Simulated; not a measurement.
Program: an electronic-structure code.

A structure relaxed at PBE0-D4/def2-TZVP, charge 0, multiplicity 1:

Cartesian coordinates in Å:
```
C 0.469 1.653 -0.136
C -0.221 0.604 0.306
F -1.192 0.816 1.223
B 0.011 -0.848 -0.158
S -0.996 -2.138 0.530
H 1.248 1.498 -0.870
H 0.274 2.659 0.217
H 0.855 -1.083 -0.964
H -0.447 -3.160 -0.147
```

Question: Give its formula and SMILES.

Answer: C2H4BFS, `C=C(F)BS`.

Question: Point group (tolerance 0.08 Å, 0.16 Å for H)?

Answer: Cs.

Question: Summarise the bond lengths by kind.

Answer: 1 × C–C 1.331 Å; 2 × C–H 1.081 to 1.084 Å; 1 × C–F 1.352 Å; 1 × B–C 1.543 Å; 1 × B–S 1.775 Å; 1 × B–H 1.190 Å; 1 × H–S 1.343 Å.

Wall time of a run on this molecule: PBE0-D4/def2-TZVP vibrational analysis, 2.9 min. It ran on 2 threads of Arm Neoverse V1. Shared host; development build.
